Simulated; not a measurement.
Reaction (formal exchange of groups at a C–C bond): `OCCC[SiH3]` + `BO` → `OBCCO` + `C[SiH3]`

Isolated molecules relaxed with PBE0-D4/def2-TZVP; ΔE leaves out vibrations. CBS: MP2 limit from def2 TZ/QZ plus the TZ coupled-cluster correction, frozen cores. This one scheme is used for every species. Functionals use def2-TZVPP. B3LYP here is the variant with VWN-RPA as its local correlation; programs differ in this. Each species was taken in one conformer, which may not be the lowest.

```json
{"level": "PBE-D4", "ΔE (kcal/mol)": "-13.9", "difference from CCSD(T)/CBS": "-1.2"}
{"level": "r2SCAN-D4", "ΔE (kcal/mol)": "-14.5", "difference from CCSD(T)/CBS": "-1.8"}
{"level": "PBE0-D4", "ΔE (kcal/mol)": "-13.7", "difference from CCSD(T)/CBS": "-1.0"}
{"level": "B3LYP-D4", "ΔE (kcal/mol)": "-13.1", "difference from CCSD(T)/CBS": "-0.4"}
{"level": "ωB97X-V", "ΔE (kcal/mol)": "-12.9", "difference from CCSD(T)/CBS": "-0.2"}
{"level": "ωB97M-V", "ΔE (kcal/mol)": "-13.4", "difference from CCSD(T)/CBS": "-0.7"}
{"level": "B2PLYP", "ΔE (kcal/mol)": "-14.0", "difference from CCSD(T)/CBS": "-1.3"}
{"level": "PBE", "ΔE (kcal/mol)": "-15.1", "difference from CCSD(T)/CBS": "-2.4"}
{"level": "r2SCAN", "ΔE (kcal/mol)": "-14.9", "difference from CCSD(T)/CBS": "-2.2"}
{"level": "PBE0", "ΔE (kcal/mol)": "-14.8", "difference from CCSD(T)/CBS": "-2.1"}
{"level": "B3LYP", "ΔE (kcal/mol)": "-15.1", "difference from CCSD(T)/CBS": "-2.4"}
{"level": "HF/def2-TZVPP", "ΔE (kcal/mol)": "-14.0", "difference from CCSD(T)/CBS": "-1.3"}
{"level": "MP2/def2-TZVPP", "ΔE (kcal/mol)": "-12.4", "difference from CCSD(T)/CBS": "0.3"}
{"level": "SCS-MP2/def2-TZVPP", "ΔE (kcal/mol)": "-12.2", "difference from CCSD(T)/CBS": "0.5"}
{"level": "CCSD/def2-TZVPP", "ΔE (kcal/mol)": "-12.9", "difference from CCSD(T)/CBS": "-0.2"}
{"level": "CCSD(T)/def2-TZVPP", "ΔE (kcal/mol)": "-12.6", "difference from CCSD(T)/CBS": "0.1"}
{"level": "HF/def2-QZVPP", "ΔE (kcal/mol)": "-14.0", "difference from CCSD(T)/CBS": "-1.3"}
{"level": "MP2/def2-QZVPP", "ΔE (kcal/mol)": "-12.5", "difference from CCSD(T)/CBS": "0.2"}
{"level": "SCS-MP2/def2-QZVPP", "ΔE (kcal/mol)": "-12.3", "difference from CCSD(T)/CBS": "0.4"}
{"level": "HF/CBS(def2)", "ΔE (kcal/mol)": "-14.0", "difference from CCSD(T)/CBS": "-1.3"}
{"level": "MP2/CBS(def2)", "ΔE (kcal/mol)": "-12.5", "difference from CCSD(T)/CBS": "0.2"}
{"level": "CCSD/CBS(def2)", "ΔE (kcal/mol)": "-13.0", "difference from CCSD(T)/CBS": "-0.3"}
{"level": "CCSD(T)/CBS", "ΔE (kcal/mol)": "-12.7", "difference from CCSD(T)/CBS": "0"}
```

Largest T1 diagnostic among the species: 0.014.

The D4 term adds +2.0 kcal/mol with B3LYP and +1.1 kcal/mol with PBE0; it sums over pairs of atoms, weighted by their polarisabilities, and B3LYP, whose exchange is more repulsive, gets the larger term. In def2-TZVPP, CCSD(T) changes the Hartree–Fock value by +1.3 kcal/mol (the triples alone add +0.3 kcal/mol) and MP2 changes it by +1.5 kcal/mol.

CCSD(T)/CBS has its own doubt, a few kJ/mol and more with outer-core shells, so smaller differences from it don't rank the levels.

Wall-clock times of runs on species here (5 to 15 atoms): PBE-D4/def2-TZVPP single point (4 runs), 0.75 to 3.3 s each on 2 to 4 threads; B3LYP-D4/def2-TZVPP single point (4 runs), 0.85 to 6.5 s each on 2 to 4 threads; r2SCAN-D4/def2-TZVPP single point (4 runs), 1.4 to 6.5 s each on 2 to 4 threads; PBE0-D4/def2-TZVP vibrational analysis (2 runs), 13 to 18 s each on 2 to 4 threads; MP2/def2-QZVPP single point (2 runs), 21 to 39 s each on 4 threads; CCSD(T)/def2-TZVPP single point (4 runs), 2.5 s to 15 min each on 2 to 4 threads. They ran on Arm Neoverse V1 or Arm Neoverse V2 (where recorded). Some hosts were shared, so the times are rough. The program was a development build.
